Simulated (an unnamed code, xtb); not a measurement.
Relative energy of two structures of HInO2P−

Structure I: a singlet given by its coordinates. Structure II: a singlet given by its coordinates. Both are gas-phase species (loosely bound parts included), relaxed with PBE0-D3(BJ)/def2-SVPD.

I (Å):

```xyz
5

In   -4.4237   -1.3658    0.5676
O    -2.8399   -0.0889   -0.2669
O    -2.4333   -2.0991    1.1470
P    -1.5850   -0.9619    0.3254
H    -1.1968   -0.0903    1.4529
```

Close contacts (Å): In1–O2 2.20, In1–O3 2.20, O2–P4 1.64, O3–P4 1.64, P4–H5 1.48.

II (Å):

```
atom    x (Å)   y (Å)   z (Å)
  In  -0.8061  1.6656  1.7683
   O  -2.8674  2.5678  0.4573
   O  -2.7850  0.1172  1.0842
   P  -3.5897  1.2167  0.3791
   H  -1.7319  2.0440  3.3691
```

Close contacts (Å): In1–O2 2.60, In1–O3 2.60, In1–P4 3.14, O2–P4 1.53, O3–P4 1.53, In1–H5 1.89.

Task: Estimate E(II) − E(I) at the level CCSD(T)/def2-SVPD + ΔMP2/def2-TZVPPD.

Result: Calculated at CCSD(T)/def2-SVPD + ΔMP2/def2-TZVPPD: E(II) − E(I) = +23.8 kJ/mol, so structure I lies lower.

Level by level:

| level | geometry | E(II) − E(I) (kJ/mol) | departure from the last row (kJ/mol) | job, with rough time for the two |
| --- | --- | --- | --- | --- |
| PBE0-D3(BJ)/def2-SVPD | PBE0-D3(BJ)/def2-SVPD | +46.2 | +22.3 | optimisation, 54 s |
| HF/def2-SVPD | PBE0-D3(BJ)/def2-SVPD | +48.6 | +24.8 | part of the CCSD(T) run |
| MP2/def2-SVPD | PBE0-D3(BJ)/def2-SVPD | +36.4 | +12.6 | part of the CCSD(T) run |
| CCSD(T)/def2-SVPD | PBE0-D3(BJ)/def2-SVPD | +35.4 | +11.6 | single point |
| CCSD(T)/def2-SVPD + ΔMP2/def2-TZVPPD | PBE0-D3(BJ)/def2-SVPD | +23.8 |  | single point, 44 s |

The levels shown agree on the order. The largest departure from CCSD(T)/def2-SVPD + ΔMP2/def2-TZVPPD is that of HF/def2-SVPD, 24.8 kJ/mol. Levels run at GFN2-xTB geometries aren't shown. The last row adds to CCSD(T) the change of the MP2 difference between the two basis sets, here −11.6 kJ/mol.

With harmonic frequencies from PBE0-D3(BJ)/def2-SVPD (ideal gas, rigid rotor, one conformer each, 600 K, 1 atm): on the last row, ΔE + ΔZPE = +13.4, ΔH = +18.4, ΔG = −0.7 kJ/mol. In free energy the two are nearly level. The free energy reverses the electronic order.

The T1 diagnostic of structure I is large, so the coupled-cluster value is less sure. The correlated steps freeze 11 core orbitals; the filled d shell of In is correlated, in a basis made for valence electrons. Atoms past krypton carry core potentials in the def2 sets and no spin–orbit term is included. Run with the unnamed code; the last row on 2 threads of Intel(R) Xeon(R) Platinum 8259CL CPU @ 2.50GHz (Skylake/Cascade Lake) on a shared host.
